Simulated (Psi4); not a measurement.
Ga, charge +1, triplet (a state made from the parent by changing its charge; the spin is typed, not shown lowest).

Input for Psi4:
```
memory 2 GB

molecule {
1 3
  Ga    0.00000000    0.00000000    0.00000000
}

set basis 6-31g**
set reference uks

energy('b3lyp')
print_variables()
```

**Question.** Estimate the number of basis functions that B3LYP/6-31G** (Psi4) returns for this input.

**Answer.** 35

**Question.** What is the computed total energy (B3LYP/6-31G**)?

**Answer.** -1924.0517 Eh

**Question.** Predict the <S^2> from B3LYP/6-31G**.

**Answer.** 2.001

These values belong to the state on which the SCF converged, which isn't shown to be the lowest.
